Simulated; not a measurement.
`C#CC#[C][AlH2]` + `C[NH][AlH2]` → `C[N]([AlH2])[AlH2]` + `C#CC#C` at 400 K and 1 bar (ligand exchange at the Al–C bond).

Calculated with an electronic-structure code (gas phase, PBE0-D4/def2-TZVP geometries, no zero-point term in ΔE). CCSD(T)/CBS adds triple-zeta CCSD(T) − MP2 to the extrapolated MP2 energy (def2 sets, frozen cores). This one scheme is used for every species.

```json
{"species": "`C#CC#[C][AlH2]`", "CCSD(T)/CBS energy (Eh)": "-395.89805", "H − E (kJ/mol)": "140.9", "S (J/(mol·K))": "351.8"}
{"species": "`C[NH][AlH2]`", "CCSD(T)/CBS energy (Eh)": "-338.38977", "H − E (kJ/mol)": "203.1", "S (J/(mol·K))": "318.3"}
{"species": "`C[N]([AlH2])[AlH2]`", "CCSD(T)/CBS energy (Eh)": "-581.02164", "H − E (kJ/mol)": "221.5", "S (J/(mol·K))": "391.4"}
{"species": "`C#CC#C`", "CCSD(T)/CBS energy (Eh)": "-153.27209", "H − E (kJ/mol)": "120.7", "S (J/(mol·K))": "269.0"}
```

H − E and S are ideal-gas, rigid-rotor, harmonic terms from PBE0-D4/def2-TZVP. 1 Eh = 2625.50 kJ/mol, R = 8.31446 J/(mol·K).

Q: By hand: ΔE, ΔH, ΔS and ΔG.

A: ΔE = (-581.02164) + (-153.27209) − (-395.89805) − (-338.38977) = -0.00591 Eh = -15.5 kJ/mol. Δ(H − E) = 221.5 + 120.7 − 140.9 − 203.1 = -1.8, so ΔH = -17.3 kJ/mol. ΔS = 391.4 + 269.0 − 351.8 − 318.3 = -9.7 J/(mol·K). ΔG = -17.3 − 400 × (-9.7)/1000 = -13.4 kJ/mol.

Q: By hand: the equilibrium constant, and the temperature at which ΔG would vanish if ΔH and ΔS stayed fixed.

A: log₁₀ K = −ΔG/(RT ln 10) = 1.7. ΔG = 0 at ΔH/ΔS = 1784 K, though so small a ΔS makes that figure unsure.

The number of gas molecules stays the same, so ΔS is small and ΔH decides. A doubt of 5 kJ/mol in ΔE shifts log₁₀ K by 0.7 here. Modes under 60 cm⁻¹, often nearly free rotors, make the harmonic entropy too high. These are equilibria of isolated gas molecules and say nothing of rates. Largest T1 diagnostic: 0.014 (customary marks: 0.02 for closed shells, 0.045 for open ones).

Wall times of runs on species here (6 to 11 atoms): PBE0-D4/def2-TZVP relaxation (4 runs), 6.5 to 32 s each; PBE0-D4/def2-TZVP vibrational analysis (4 runs), 24 s to 3.7 min each. They ran on 2 to 4 threads of Arm Neoverse N1 or Arm Neoverse V1 (where recorded). Some hosts were shared, and the program was a development build.
